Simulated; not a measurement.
Valence configurations of Bh II (all share [Rn]). Calculated with a radial shooting solver on a logarithmic mesh with Libxc functionals: scalar-relativistic Kohn-Sham, PBE, spin-polarised, spherical densities, point nucleus; open shells are filled with parallel spins first (spin-orbit coupling, left out, can overturn this in heavy ions). Energies are relative to 5f14 6d4 7s2; eigenvalues in eV for spin up.

\begin{tabular}{lrrrrrr}
valence & E (eV) & moment (Bohr magnetons) & e(5f) & e(6d) & e(7p) & e(7s) \\ \hline
5f14 6d5 7s1 & -0.473 & 6 & -43.834 & -13.070 & - & -15.421 \\
5f14 6d4.5 7s1.5 & -0.136 & 5 & -44.773 & -13.482 & - & -15.621 \\
5f14 6d4 7s2 & 0.000 & 4 & -45.712 & -13.876 & - & -15.787 \\
5f14 6d6 & 4.902 & 4 & -42.438 & -11.902 & - & - \\
5f14 6d4 7p2 & 14.987 & 6 & -49.505 & -17.130 & -9.391 & - \\
5f13 6d6 7s1 & 35.271 & 6 & -50.107 & -14.106 & - & -15.776 \\
5f13 6d4.5 7s1.5 7p1 & 40.740 & 7 & -54.850 & -17.564 & -8.817 & -18.188 \\
5f13 6d4 7s2 7p1 & 41.870 & 6 & -55.922 & -18.048 & -8.920 & -18.403 \\
5f12 6d6 7s2 & 73.979 & 6 & -58.310 & -16.341 & - & -16.659 \\
5f12 6d5 7s2 7p1 & 80.527 & 8 & -62.278 & -19.542 & -9.080 & -18.980 \\
\end{tabular}

NIST lists [Rn] 5f14 6d4 7s2 as the ground configuration; this level of theory puts 5f14 6d5 7s1 lower, by 0.473 eV. The energies are those of spherical high-spin densities, not of single terms.

Run times: 10 timed runs behind this took 0.51 to 0.53 s of wall time each (median 0.52 s), on one thread (processor not recorded).
